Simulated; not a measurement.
Consider the ligand exchange at a Zn–N bond: `C[N](C)[Zn][NH2]` + `OCF` → `[NH2][Zn][O]CF` + `CNC`.

Computed with an electronic-structure code on PBE0-D4/def2-TZVP structures; ΔE is electronic, products minus reactants. CCSD(T)/CBS is the MP2 limit (def2-TZVPP, def2-QZVPP) plus CCSD(T) − MP2 in def2-TZVPP, frozen cores. DFT in def2-TZVPP. Scalar relativity is left out up to krypton. One conformer a species, not always the lowest.

| level | ΔE (kJ/mol) |
| --- | --- |
| r2SCAN-D4 | -48.3 |
| RPA@PBE/def2-TZVPP | -47.7 |
| HF/def2-SVP | -71.7 |
| CCSD/def2-TZVPP | -50.0 |

Q: What does CCSD(T)/CBS give? (Best estimate.)

A: Computed: -49.3 kJ/mol. The listed levels differ from it by 1.0, 1.6, -22.4, -0.7 kJ/mol.

Largest T1 diagnostic among the species: 0.015.

The D4 term adds +3.1 kJ/mol with B3LYP and +1.8 kJ/mol with PBE0; it sums over pairs of atoms, weighted by their polarisabilities, and B3LYP, whose exchange is more repulsive, gets the larger term. At CCSD(T), def2-SVP lies −10.7 kJ/mol from the extrapolated value and def2-TZVPP +1.7 kJ/mol.

CCSD(T)/CBS has its own doubt, a few kJ/mol, so smaller differences from it don't rank the levels.

B3LYP here is the variant with VWN-RPA as its local correlation; programs differ in this.

Wall-clock times of runs on species here (6 to 13 atoms): CCSD(T)/def2-SVP single point (2 runs), 0.6 to 1.4 s each on 2 threads; PBE0-D4/def2-TZVP vibrational analysis (4 runs), 24 s to 5.4 min each on 2 to 4 threads, plus one NVIDIA H100 GPU for one of the runs. They ran on AMD EPYC 7R13 or Arm Neoverse V1 (where recorded). Some hosts and some GPUs were shared, and the program was a development build.
